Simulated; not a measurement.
Start from `CC[SiH](F)S` and change one atom or group to get `CC[SiH2]F`.

PBE0-D4/def2-TZVP geometries, multiplicity 1. Each molecule was computed in one conformer, which needn't be the lowest.

| property | `CC[SiH](F)S` |
| --- | --- |
| LUMO energy (ωB97M-V/def2-TZVPP) / eV | 2.11 |
| LUMO energy (B3LYP/def2-TZVPP) / eV | 0.04 |
| zero-point energy (PBE0-D4/def2-TZVP) / kJ/mol | 228.9 |
| HOMO energy (PBE/def2-TZVPP) / eV | -6.50 |
| HOMO–LUMO gap (PBE0/def2-TZVPP) / eV | 8.08 |
| HOMO energy (ωB97M-V/def2-TZVPP) / eV | -9.97 |

Give the same properties after the change, and the shifts. (An estimate is asked.)

Computed: 
| property | `CC[SiH2]F` | shift |
| --- | --- | --- |
| LUMO energy (ωB97M-V/def2-TZVPP) / eV | 2.12 | 0.01 |
| LUMO energy (B3LYP/def2-TZVPP) / eV | 0.21 | 0.17 |
| zero-point energy (PBE0-D4/def2-TZVP) / kJ/mol | 224.0 | -4.9 |
| HOMO energy (PBE/def2-TZVPP) / eV | -7.27 | -0.77 |
| HOMO–LUMO gap (PBE0/def2-TZVPP) / eV | 9.07 | 0.99 |
| HOMO energy (ωB97M-V/def2-TZVPP) / eV | -10.86 | -0.89 |

With PBE0 the HOMO falls by 0.86 eV and the LUMO rises by 0.13 eV, so the gap widens by about 0.99 eV. PBE moves the HOMO by -0.77 eV and ωB97M-V by -0.89 eV. The zero-point energy changes by -4.9 kJ/mol with -3 modes.

Positive LUMOs are unbound, so they and the gaps depend on the basis.

B3LYP here is the variant with VWN-RPA as its local correlation; programs differ in this.

Wall-clock times of runs on species here (11 to 12 atoms): PBE0-D4/def2-TZVPP single point (2 runs), 3 to 3.7 s each on 2 to 4 threads; PBE0-D4/def2-TZVP vibrational analysis (2 runs), 1.7 to 3 min each on 2 to 4 threads, plus one NVIDIA H100 GPU for one of the runs. They ran on AMD EPYC 7R13 or Arm Neoverse V2. The hosts and some GPUs were shared, and the program was a development build.
